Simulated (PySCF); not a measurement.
## A series of octahedral complexes of V(III)

All values are computed with PySCF: state-averaged CASSCF of the d shell with SC-NEVPT2, spin-free X2C, triple-zeta basis on the metal and double-zeta on the ligands, mean-field spin-orbit coupling; model geometries with bond lengths from ionic radii.

| complex | point group | M–L / Å | L–M–L / ° (cis) | solvent |
| --- | --- | --- | --- | --- |
| [V(SH)6]3- | S6 | 2.38 | 90 | water |
| [VCl6]3- | Oh | 2.35 | 90 | water |
| [V(NH3)6]3+ | S6 | 2.07 | 90 | none |
| [V(CN)6]3- | Oh | 2.04 | 90 | water |

For [V(CN)6]3- the d shell alone is too small an active space: its values show what this model gives and aren't sound predictions.

Q: Rank by 10Dq at CASSCF level, lowest first.
A. [V(CN)6]3-
B. [V(NH3)6]3+
C. [V(SH)6]3-
D. [VCl6]3-

A: D (12422 cm⁻¹), C (15829 cm⁻¹), B (22067 cm⁻¹), A (28847 cm⁻¹).

Q: What are the ground states and moments?

A: 
```json
{"complex": "[V(SH)6]3-", "shell": "d2", "ground state (NEVPT2)": "3Ag (from 3T1g)", "total orbital splitting (CASSCF fit) / cm⁻¹": "15885", "μeff(300 K) / μB": "2.74"}
{"complex": "[VCl6]3-", "shell": "d2", "ground state (NEVPT2)": "3T1g", "total orbital splitting (CASSCF fit) / cm⁻¹": "12422", "μeff(300 K) / μB": "2.71"}
{"complex": "[V(NH3)6]3+", "shell": "d2", "ground state (NEVPT2)": "3Eg (from 3T1g)", "total orbital splitting (CASSCF fit) / cm⁻¹": "22194", "μeff(300 K) / μB": "2.73"}
{"complex": "[V(CN)6]3-", "shell": "d2", "ground state (NEVPT2)": "3T1g", "total orbital splitting (CASSCF fit) / cm⁻¹": "28847", "μeff(300 K) / μB": "2.77"}
```

In [V(SH)6]3-, [V(NH3)6]3+ the next state lies within 300 cm⁻¹ of the lowest, inside the method's error, so which of them is lowest is undecided.

In [V(SH)6]3-, [V(NH3)6]3+ the symmetry is lower than cubic, so the total splitting isn't 10Dq alone: it holds the effect of the lower symmetry too.

In [V(SH)6]3- the metal orbitals mix much with the ligands', for which an active space of the metal shell alone is small.

The octahedral shape is imposed. Real complexes may take another, with another ground state.

Time and hardware: 4 timed runs behind this (inputs of 7 to 25 atoms) took 20 to 24 s of wall time each, on one thread of AMD EPYC 9R14 or Arm Neoverse V2. The hosts were shared with other jobs, which can slow a run.
